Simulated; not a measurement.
Saddle point of CH$_{9}$AsOSi, singlet (CH₆OSi ([CH3][SiH2][OH]) + AsH₃ → CH₇AsSi ([CH3][SiH2][AsH2]) + H₂O; bonds formed: Si1–As7, O2–H6; bonds broken: Si1–O2, H6–As7), PBE0-D4/def2-TZVP structure:

```
13
angstrom
Si -0.5166 -0.5882 0.6514
O 1.2998 -0.8399 0.6922
H -1.2599 -1.7459 0.1135
H -0.5315 -0.8107 2.1415
C -1.2361 1.1241 0.4766
H 1.4877 -0.5487 -0.2938
As 0.3276 -0.2689 -2.0611
H 1.8328 -0.4663 1.4131
H -1.6528 1.2983 -0.5155
H -2.0126 1.2677 1.2335
H -0.4608 1.8752 0.6519
H 1.4539 -1.2332 -2.4264
H 1.2683 0.9362 -2.0768
```

Energies are electronic, without zero-point energy. Barriers and step energies count from the start structure reached by relaxing down the imaginary mode; all methods use the PBE0-D4 structures, on which another method's saddle can fall below an end. Program: an electronic-structure code. Basis: def2-TZVPP, with def2-QZVPP for the basis limit. Cores are frozen in the correlated methods. Filled d shells of the heavier atoms are correlated. The def2 sets are not built for correlating such inner shells, so the correlated values are less sure here. B3LYP uses VWN-RPA correlation. Extrapolation: Hartree–Fock as exp(−7.88 √X), correlation as X^−2.97.

| method | barrier (kJ/mol) | step energy (kJ/mol) |
| --- | --- | --- |
| SPW92 | 135.3 | 46.6 |
| PBE-D4 | 166.0 | 42.9 |
| BLYP-D4 | 190.7 | 59.1 |
| r2SCAN-D4 | 187.1 | 56.4 |
| B97M-V | 210.3 | 64.5 |
| PBE0-D4 | 182.2 | 47.2 |
| B3LYP-D4 | 202.1 | 61.7 |
| r2SCAN0-D4 | 194.6 | 56.9 |
| BHLYP-D4 | 221.1 | 67.9 |
| CAM-B3LYP-D4 | 211.8 | 68.6 |
| wB97X-V | 210.0 | 61.1 |
| wB97M-V | ? | 61.1 |
| B2PLYP | ? | 63.5 |
| PBE-QIDH | 197.1 | 54.3 |
| RPA on PBE | 217.3 | 63.1 |
| HF | ? | 82.0 |
| MP2 | 201.7 | 58.4 |
| CCSD | 222.0 | 63.0 |
| CCSD(T) | 210.1 | 59.6 |

**Question.** Fill in the withheld barriers. (To be estimated.)

**Answer.** By the calculation: HF 274.4; B2PLYP 209.5; wB97M-V 198.7 kJ/mol. Each is the energy of the saddle less that of the start structure, by the same method.

For comparison, the barrier by CCSD(T) at an estimated basis limit (MP2 extrapolated from triple and quadruple zeta, plus CCSD(T) − MP2 in triple zeta) is 201.7 kJ/mol.

The T1 diagnostic stays at or below 0.012.

Labels in which every atom is bracketed show which atoms are joined, not bond orders.

For scale, one of the runs: CCSD(T)/def2-TZVPP, 278 basis functions, launched by `dft run in.yaml --threads 8 --pin off --events-out ev --progress --plain --max-ram 19148MiB`. The run took 3.1 min on 8 CPU threads of an Arm Neoverse V2 (shared host), with 7.8 GiB of host memory at its peak.
